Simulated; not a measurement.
`CC(C)[NH][InH][Cl]` at its PBE0-D4/def2-TZVP geometry, where that method's forces vanish. The species carries charge 0 and has multiplicity 1. In: def2 effective core potential.

```json
{"atom": "C1", "x (Å)": "0.1702", "y (Å)": "1.1824", "z (Å)": "0.8838"}
{"atom": "C2", "x (Å)": "0.1358", "y (Å)": "-0.3223", "z (Å)": "0.7103"}
{"atom": "C3", "x (Å)": "-1.2479", "y (Å)": "-0.8752", "z (Å)": "1.0258"}
{"atom": "N4", "x (Å)": "0.5632", "y (Å)": "-0.6902", "z (Å)": "-0.6227"}
{"atom": "In5", "x (Å)": "0.9206", "y (Å)": "0.4369", "z (Å)": "-2.2247"}
{"atom": "Cl6", "x (Å)": "1.3218", "y (Å)": "-1.0512", "z (Å)": "-3.9928"}
{"atom": "H7", "x (Å)": "1.1697", "y (Å)": "1.5824", "z (Å)": "0.6902"}
{"atom": "H8", "x (Å)": "-0.1109", "y (Å)": "1.4648", "z (Å)": "1.8999"}
{"atom": "H9", "x (Å)": "-0.5362", "y (Å)": "1.6668", "z (Å)": "0.1996"}
{"atom": "H10", "x (Å)": "0.8409", "y (Å)": "-0.7522", "z (Å)": "1.4394"}
{"atom": "H11", "x (Å)": "-1.2734", "y (Å)": "-1.9597", "z (Å)": "0.8936"}
{"atom": "H12", "x (Å)": "-1.9925", "y (Å)": "-0.4365", "z (Å)": "0.3554"}
{"atom": "H13", "x (Å)": "-1.5356", "y (Å)": "-0.6560", "z (Å)": "2.0578"}
{"atom": "H14", "x (Å)": "0.5373", "y (Å)": "-1.6854", "z (Å)": "-0.7901"}
{"atom": "H15", "x (Å)": "1.0370", "y (Å)": "2.0953", "z (Å)": "-2.5255"}
```

**Question.** For each bond, give half the difference of the two atoms' forces along it (eV/Å; positive pushes the atoms apart) under PBE-D4, r2SCAN-D4, B3LYP-D4, ωB97M-V in def2-TZVPP. (Best estimate.)

**Answer.** Computed: 
```csv
bond,length (Å),PBE-D4,r2SCAN-D4,B3LYP-D4,ωB97M-V
C1–C2,1.515,-0.01,0.06,0.14,0.12
C1–H7,1.094,0.09,-0.03,-0.08,-0.07
C1–H8,1.091,0.09,-0.04,-0.09,-0.07
C1–H9,1.096,0.11,-0.02,-0.06,-0.06
C2–C3,1.523,0.02,0.08,0.14,0.09
C2–N4,1.447,0.02,0.14,0.13,0.23
C2–H10,1.102,0.12,-0.06,-0.15,-0.20
C3–H11,1.093,0.09,-0.04,-0.08,-0.06
C3–H12,1.094,0.11,-0.03,-0.06,-0.06
C3–H13,1.094,0.10,-0.03,-0.07,-0.08
N4–In5,1.991,0.14,0.05,0.15,-0.05
N4–H14,1.010,0.19,-0.01,-0.12,-0.06
In5–Cl6,2.346,0.18,0.07,0.22,0.00
In5–H15,1.689,-0.09,-0.12,-0.12,-0.08
```

B3LYP here is the variant with VWN-RPA as its local correlation; programs differ in this.

Wall-clock times of runs on this molecule (15 atoms): PBE-D4/def2-TZVPP single point, 7 s; wB97M-V/def2-TZVPP single point, 8.5 s; r2SCAN-D4/def2-TZVPP single point, 9.5 s; B3LYP-D4/def2-TZVPP single point, 10 s; PBE0-D4/def2-TZVPP single point, 12 s; PBE0-D4/def2-TZVP relaxation, 61 s. They ran on one NVIDIA H100 GPU, with 2 threads of AMD EPYC 7R13. The hosts and some GPUs were shared, and the program was a development build.
